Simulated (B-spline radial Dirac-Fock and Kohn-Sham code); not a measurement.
# The L3-M23M23 Auger spectrum of Pu

System: the Pu atom in the configuration [Rn] 5f7 7s1 (not the ground configuration).

Method: multi-electron Dirac-Fock with separately optimised hole states, Breit and Lamb-shift corrections added in first order. Computed with a radial B-spline solver. The two-hole levels come from diagonalising the Coulomb interaction among the jj configurations; intensities are independent-particle Coulomb rates. Kinetic energies are from the vacuum level. Correlation and solid-state effects are left out. Open outer shells are spectators and are not coupled to the holes.

```
kinetic energy (eV)  J  leading jj holes (weight)  leading LS term (weight)  intensity (%)
             6841.0  0                M2M2 (1.00)                ³P0 (0.66)            0.0
             7838.4  2                M2M3 (1.00)                ¹D2 (0.68)           33.1
             7851.1  1                M2M3 (1.00)                ³P1 (1.00)           14.5
             8809.9  0                M3M3 (1.00)                ¹S0 (0.66)           12.4
             8835.2  2                M3M3 (1.00)                ³P2 (0.68)           40.0
```

The strongest line, by its leading LS label ³P2, lies at 8835.2 eV. The mean weight of the leading component is 1.00 in jj and 0.73 in LS coupling, so jj labels describe these levels better.
